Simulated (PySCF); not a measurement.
**Highest orbital energy against ionisation energy along the noble gases**

Calculated with PySCF 2.14, no spin-orbit coupling. Each cell gives −ε(HOMO) / ΔSCF in eV; NIST values include spin-orbit coupling, (s) semi-empirical, (t) theoretical.

| species | UHF | LDA | PBE | PBE0 | r2SCAN | NIST (lowest levels) |
| --- | --- | --- | --- | --- | --- | --- |
| Ne²⁺ (aug-cc-pVDZ, non-relativistic) | 63.935 / 61.710 | 52.127 / 63.623 | 52.526 / 63.890 | 55.684 / 63.705 | 53.320 / 63.550 | 63.423 |
| Ar²⁺ (aug-cc-pV(D+d)Z, non-relativistic) | 40.275 / 39.320 | 34.036 / 40.826 | 34.083 / 40.704 | 35.918 / 40.690 | 34.478 / 40.622 | 40.735 ± 0.012 (s) |
| Kr²⁺ (aug-cc-pVDZ-PP with ECP10MDF, ECP) | 34.970 / 34.247 | 29.803 / 35.684 | 29.698 / 35.398 | 31.302 / 35.430 | 30.150 / 35.520 | 35.838 ± 0.02 |
| Xe²⁺ (aug-cc-pVDZ-PP with ECP28MDF, ECP) | 29.857 / 29.264 | 25.778 / 30.745 | 25.601 / 30.410 | 26.942 / 30.422 | 25.928 / 30.430 | 31.05 ± 0.04 (s) |
| Rn²⁺ (aug-cc-pVDZ-PP with ECP60MDF, ECP) | 27.968 / 27.435 | 24.285 / 28.969 | 24.058 / 28.602 | 25.309 / 28.602 | 24.320 / 28.519 | 29.4 ± 1 (s) |

How far is −ε(HOMO) from ΔSCF on average for each method, and why?

UHF 1.01 eV; LDA -6.76 eV; PBE -6.61 eV; PBE0 -4.74 eV; r2SCAN -6.09 eV. Hartree-Fock orbital energies lack relaxation and so exceed the ΔSCF value; semilocal functionals have convex E(N) from self-interaction, so their HOMO lies far too high; exact exchange moves hybrids part of the way back.

Timing: 7 of the runs behind this (PySCF) took 0.06 to 0.34 s of wall time each (median 0.09 s), on one thread of various Arm Neoverse and Intel Xeon processors. The hosts were shared, so the times are rough. Work shared with other runs, such as the integrals, isn't counted.
